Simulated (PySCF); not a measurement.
## NaAt and its ions

RHF; Na aug-cc-pVDZ, At aug-cc-pVDZ-PP with ECP60; scalar-relativistic core potentials (PySCF 2.14). Neutral (RHF): singlet (closed shell), Re = 2.856 Å, ωe = 228 cm⁻¹, De = 2.18 eV, HOMO -7.79 eV, LUMO -0.66 eV.

NaAt⁺ (UHF): doublet (π ↑), Re = 3.286 Å, ωe = 117 cm⁻¹. The energies at the minima are -423.28748 hartree for NaAt and -423.04090 for NaAt⁺.

**Question.** Work out the adiabatic ionisation energy, without and with harmonic zero-point energies (1 hartree = 27.2114 eV, 1 eV = 8065.5 cm⁻¹), and the change of the bond length.

**Answer.** At HF: 0.24658 hartree = 6.710 eV between the minima; the zero-point term (117.0 − 228.0)/2 cm⁻¹ = -0.007 eV makes it 6.703 eV. Re changes by +43.0 pm against the neutral. Minus the HOMO energy is 7.79 eV, +1.08 eV from the value between the minima; Hartree–Fock orbital energies leave out relaxation and correlation. The electron leaves a π orbital, and the ion is left as a loose complex of an ion and an atom.

NaAt⁻ (UHF): doublet (σ ↑), Re = 3.095 Å, ωe = 149 cm⁻¹. The energies at the minima are -423.28748 hartree for NaAt and -423.31768 for NaAt⁻.

**Question.** Work out the adiabatic electron affinity, without and with harmonic zero-point energies (1 hartree = 27.2114 eV, 1 eV = 8065.5 cm⁻¹), and the change of the bond length.

**Answer.** At HF: 0.03020 hartree = 0.822 eV between the minima; the zero-point term (228.0 − 149.0)/2 cm⁻¹ = +0.005 eV makes it 0.827 eV. Re changes by +23.9 pm against the neutral. The electron enters a σ orbital; in so polar a molecule the change of length follows mostly from the change of the ionic charges.

Spin–orbit coupling is left out, which matters for elements this heavy, above all for dissociation energies. Where the molecule has an RHF reference, its open-shell atoms are computed with UHF. Hartree–Fock leaves out correlation, which carries a large part of most bond energies and some tenths to 1 eV of ionisation energies. States were picked by a PBE0 search and need not be the measured ground states.

Neutral and ion stand on different kinds of reference determinant, which adds to the error of the difference.
